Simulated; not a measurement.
Results of a calculation; reference values are marked as such.
Pa I, configuration [Rn] 5f2 6d1 7s2. Level of theory: scalar-relativistic Kohn-Sham, PBEsol, spin-unpolarised, spherical densities, finite nucleus; Fermi nuclear charge, rms radius 5.6995 fm; hard spherical wall at 3.5 bohr (a radial shooting solver on a logarithmic mesh with Libxc functionals).

Unscreened Slater integrals over Kohn-Sham orbitals (eV). Empty in this configuration: 7p.

F0(7s,7s): 11.022
F0(7s,6d): 11.254
G2(7s,6d): 3.5994
F0(7s,5f): 12.713
G3(7s,5f): 1.8755
F0(7s,6p): 11.915
G1(7s,6p): 2.0109
F0(7s,7p): 11.110
G1(7s,7p): 6.5089
F0(6d,6d): 11.698
F2(6d,6d): 6.8661
F4(6d,6d): 4.9055
F0(6d,5f): 13.082
F2(6d,5f): 5.7663
F4(6d,5f): 3.5004
G1(6d,5f): 3.9741
G3(6d,5f): 3.1269
G5(6d,5f): 2.4120
F0(6d,6p): 12.431
F2(6d,6p): 6.8090
G1(6d,6p): 7.7241
G3(6d,6p): 5.1027
F0(6d,7p): 11.335
F2(6d,7p): 5.7342
G1(6d,7p): 2.1173
G3(6d,7p): 2.2283
F0(5f,5f): 16.676
F2(5f,5f): 8.3296
F4(5f,5f): 5.3947
F6(5f,5f): 3.9378
F0(5f,6p): 14.646
F2(5f,6p): 7.1287
G2(5f,6p): 5.4412
G4(5f,6p): 3.9497
F0(5f,7p): 13.049
F2(5f,7p): 5.4987
G2(5f,7p): 1.8617
G4(5f,7p): 1.8595
F0(6p,6p): 13.573
F2(6p,6p): 7.6427
F0(6p,7p): 12.117
F2(6p,7p): 5.7776
G0(6p,7p): 1.2308
G2(6p,7p): 2.0126
F0(7p,7p): 11.258
F2(7p,7p): 5.6643

Derived for the open shells (J is the average intra-shell exchange parameter used in DFT+U). 5f: F4/F2 = 0.648, F6/F2 = 0.473, J = (286 F2 + 195 F4 + 250 F6)/6435 = 0.6867 eV. 6d: Racah B = F2/49 - 5 F4/441 = 0.08451 eV, C = 35 F4/441 = 0.3893 eV, C/B = 4.61, F4/F2 = 0.714, J = (F2 + F4)/14 = 0.8408 eV.

The run behind this took 0.19 s (wall time) on one thread (processor not recorded).
